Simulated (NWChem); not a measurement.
```json
[
 {"": "A", "SMILES": "[Mg]([Cl])[SeH]", "formula": "MgHSeCl", "geometry optimised at": "PBE0/def2-SVP"},
 {"": "B", "SMILES": "[GeH][Cl]", "formula": "GeHCl, singlet", "geometry optimised at": "PBE0-D3(BJ)/def2-TZVP"},
 {"": "C", "SMILES": "[CH3][Be][SeH]", "formula": "CH4BeSe", "geometry optimised at": "PBE0/def2-SVP"},
 {"": "D", "SMILES": "CCCCC#N", "formula": "C5H9N", "geometry optimised at": "PBE0/def2-SVP"}
]
```

Question: Rank by dipole moment, lowest first, as NWChem gives it at B3LYP/3-21G. Flexible species stand in one conformer each, which need not be the lowest.

Answer: C (1.34 D), A (1.66 D), B (2.44 D), D (3.88 D)
